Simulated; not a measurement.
The numbers below are computed, except where a source is named.
F IV, 6 electrons, occupied as [He] 2s2 2p2 (the NIST ground configuration). Code: a radial shooting solver on a logarithmic mesh with Libxc functionals. Model: non-relativistic Kohn-Sham, XLYP, spin-unpolarised, spherical densities, point nucleus.

Normalised radial functions P(r) = r R(r), r in bohr:

r,2s
0.01363,0.1682
0.01848,0.2180
0.02484,0.2761
0.03367,0.3440
0.04527,0.4132
0.06135,0.4767
0.08249,0.5129
0.1118,0.4965
0.1503,0.3961
0.2037,0.1778
0.2739,-0.1501
0.3712,-0.5581
0.499,-0.9199
0.6763,-1.1101
0.9093,-1.0271
1.232,-0.7158
1.657,-0.3656
2.245,-0.1224
3.019,-0.0244

2s: eigenvalue -91.060 eV, 1 radial node at r = 0.242 bohr, <r> = 0.878 bohr, 90 % of the charge inside 1.37 bohr.

Run time: the run behind this took 0.06 s on one thread (processor not recorded).
